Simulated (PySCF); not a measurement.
acetonitrile (C2H3N), singlet, at a GFN2-xTB geometry; MP2/6-31G* in PySCF.

A correct input:

Here is a job for PySCF.
```python
from pyscf import gto, scf, mp

mol = gto.Mole()
mol.atom = '''
    C    -0.01475717    0.01116275   -1.16276182
    C     0.00347482   -0.00262846    0.27379184
    N     0.01797420   -0.01359621    1.41624111
    H    -0.00999740    1.04135020   -1.51688517
    H     0.86504779   -0.50670455   -1.54285244
    H    -0.91317570   -0.49067797   -1.52013028
'''
mol.basis = '6-31g*'
mol.verbose = 4
mol.build()

mf = scf.RHF(mol)
mf.kernel()

pt = mp.MP2(mf)
pt.kernel()
print('E(MP2) = %.10f' % pt.e_tot)
```

It converges to -132.33600 Eh.

Edit:
```diff
 '''
-mol.basis = '6-31g*'
+mol.basis = '6-3g1*'
 mol.build()
```

Question: Predict the outcome of the edited job.

Answer: The basis name is misspelt as 6-3g1*. The program stops before any SCF cycle: `pyscf.lib.exceptions.BasisNotFoundError: 6-3g1*`.

Edit:
```diff
-    C     0.00347482   -0.00262846    0.27379184
+Cc     0.00347482   -0.00262846    0.27379184
```

Question: What does the program do after this edit?

Answer: The element symbol of atom 2 was typed as Cc. The program stops before any SCF cycle: `RuntimeError: Unsupported atom symbol CC`.

Edit:
```diff
 mol.basis = '6-31g*'
+mol.charge = 1
 mol.build()
```

Question: Predict the outcome of the edited job.

Answer: The charge was typed as 1. The program stops before any SCF cycle: `RuntimeError: Electron number 21 and spin 0 are not consistent`.

Edit:
```diff
-    C     0.00347482   -0.00262846    0.27379184
+C     0,00347482   -0.00262846    0.27379184
```

Question: Predict the outcome of the edited job.

Answer: A coordinate of atom 2 has a decimal comma. PySCF reads the comma as a separator, so the atom is placed at (0, 347482, -0.00262846) Å, far from the rest of the molecule. For this broken structure the SCF doesn't converge in 50 cycles: `SCF not converged.` MP2 still runs on the unconverged orbitals and gives a meaningless -66.46 Eh.
